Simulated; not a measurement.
Results of a calculation; reference values are marked as such.
Species: Ce IV. Configuration: [Xe] 4f1. Level of theory: Dirac Kohn-Sham, B86b exchange with PBE correlation, spin-unpolarised, spherical densities, finite nucleus; open shells fill j = l - 1/2 first; Fermi nuclear charge, rms radius 4.8771 fm (a radial shooting solver on a logarithmic mesh with Libxc functionals).

Spin-orbit splittings of the eigenvalues, e(l+1/2) - e(l-1/2), with zeta = 2 splitting/(2l+1) and mean radii in bohr:

| shell | occ. | splitting (eV) | zeta (eV) | <r> j=l-1/2 | <r> j=l+1/2 |
|---|---|---|---|---|---|
| 2p | 6 | 446.7 | 297.8 | 0.08794 | 0.09415 |
| 3p | 6 | 87.78 | 58.52 | 0.2680 | 0.2802 |
| 3d | 10 | 18.85 | 7.540 | 0.2513 | 0.2551 |
| 4p | 6 | 18.85 | 12.57 | 0.6560 | 0.6832 |
| 4d | 10 | 3.303 | 1.321 | 0.7385 | 0.7482 |
| 4f | 1 | 0.3423 | 0.09781 | 1.056 | 1.065 |
| 5p | 6 | 2.882 | 1.921 | 1.667 | 1.738 |

Cost: the calculation behind this took 0.15 s of wall time on one thread (processor not recorded).
